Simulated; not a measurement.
Born–Oppenheimer molecular dynamics of CH6BOSi (10 atoms, charge 1, multiplicity 1). It starts at the highest image of a converged band, a first-order saddle point between two minima.

Theory: RKS r2SCAN-D4/6-31G.

```
ensemble                      : NVE (velocity Verlet)
time step                     : 0.5 fs
steps asked                   : 200
starting velocities drawn for : 100 K
seed                          : 8112
```

First frame:

```xyz
10
Properties=species:S:1:pos:R:3
C -0.823 1.615 -0.948
O -0.507 0.396 -1.067
B 0.381 -0.639 -0.584
Si 0.201 -1.352 1.207
H -1.647 1.977 -1.558
H -0.273 2.264 -0.262
H 1.224 -0.971 -1.348
H 1.158 -2.400 1.635
H -0.845 -0.831 2.128
H 1.131 -0.059 0.796
```

(1) How far do the bonds stretch over the last three quarters of this one trajectory? (Pairs bonded in most of those frames.)

## Answers

(1) 
```json
{"bond": "C1–O2", "mean (Å)": "1.265", "spread (Å)": "0.008", "shortest": "1.25", "longest": "1.28"}
{"bond": "C1–H5", "mean (Å)": "1.089", "spread (Å)": "0.010", "shortest": "1.07", "longest": "1.11"}
{"bond": "C1–H6", "mean (Å)": "1.095", "spread (Å)": "0.014", "shortest": "1.07", "longest": "1.12"}
{"bond": "O2–B3", "mean (Å)": "1.553", "spread (Å)": "0.033", "shortest": "1.46", "longest": "1.60"}
{"bond": "B3–Si4", "mean (Å)": "1.978", "spread (Å)": "0.019", "shortest": "1.94", "longest": "2.01"}
{"bond": "B3–H7", "mean (Å)": "1.196", "spread (Å)": "0.014", "shortest": "1.17", "longest": "1.23"}
{"bond": "B3–H10", "mean (Å)": "1.257", "spread (Å)": "0.054", "shortest": "1.19", "longest": "1.42"}
{"bond": "Si4–H8", "mean (Å)": "1.498", "spread (Å)": "0.013", "shortest": "1.47", "longest": "1.52"}
{"bond": "Si4–H9", "mean (Å)": "1.504", "spread (Å)": "0.007", "shortest": "1.49", "longest": "1.52"}
```

Mean temperature of the second half: 175 K. The conserved energy stayed within 0.042 meV per atom of its start (net change 0.026 meV per atom), so the integration is sound. The system heated up, since it started high on the potential surface and ran downhill. A run of 0.1 ps of so small a system gives no equilibrium averages. The orbitals stay closed-shell, which can raise the energy where a bond breaks towards radicals; this wasn't checked here. Limits of this set-up: no polarisation functions, the dipole of an ion depends on the origin.

The run took 11 min on 1 thread of Arm Neoverse V2 (shared host), peak memory 0.12 GiB.
